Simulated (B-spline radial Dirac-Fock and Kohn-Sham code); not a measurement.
# Photoemission from Sg⁵⁺ at 2000 eV, detector at θ = 54.7°, φ = 0°

System: seaborgium as Sg⁵⁺ in the configuration [Rn] 5f14 6d1 (predicted ground configuration). Level of theory: Dirac-Hartree-Slater photoionisation with a Latter tail; cross sections with all multipoles, angular parameters from the dipole term and its interference with E2; an atomic code on a B-spline grid. Thresholds are orbital energies of the model. For linearly polarised light dσ/dΩ = σ/(4π) [1 + β P₂(cos θ) + (δ + γ cos²θ) sin θ cos φ], with θ from the polarisation vector and φ the angle between the beam and the projection of the electron momentum on the plane normal to the polarisation. The dipole factor is 1 + βP₂ and the non-dipole term is the rest of the bracket. Open shells are filled statistically over j.

```
subshell  threshold (eV)  σ (kb)     β      γ       δ  dipole factor  non-dipole term  dσ/dΩ (kb/sr)
   4p3/2          1722.8    89.3  0.22   0.12   0.177          1.000           +0.178           8.38
   4d3/2          1389.2     131  0.28   0.17   0.130          1.000           +0.154           12.0
   4d5/2          1296.8     203  0.78   0.25   0.072          1.001           +0.127           18.2
   4f5/2           856.3     291  0.85  -0.05   0.039          1.001           +0.018           23.6
   4f7/2           829.6     367  0.89  -0.04   0.043          1.001           +0.023           29.9
      5s           649.2    7.83  1.05   0.86   0.008          1.001           +0.240          0.773
   5p1/2           557.6    6.04  0.99   0.99  -0.017          1.001           +0.256          0.604
   5p3/2           409.7    29.6  1.08   0.38   0.004          1.001           +0.108           2.61
   5d3/2           274.7    33.7  0.92   0.11   0.000          1.001           +0.030           2.76
   5d5/2           253.0    49.4  1.29   0.05   0.000          1.001           +0.014           3.99
   5f5/2           97.57    35.9  1.09   0.06   0.045          1.001           +0.052           3.01
   5f7/2           93.55    44.6  1.11   0.06   0.048          1.001           +0.057           3.76
      6s           153.8    1.95  1.14   0.81   0.004          1.001           +0.224          0.190
   6p1/2           123.1    1.39  1.18   0.92  -0.033          1.001           +0.223          0.136
   6p3/2           95.07    5.56  1.17   0.34  -0.006          1.001           +0.089          0.482
   6d3/2           59.08   0.415  1.00   0.08  -0.004          1.001           +0.019         0.0337
   6d5/2           56.48   0.594  1.35   0.03  -0.001          1.001           +0.007         0.0477
```

Values without a named source are computed, but for edge energies of neutral atoms, which are taken from tables.
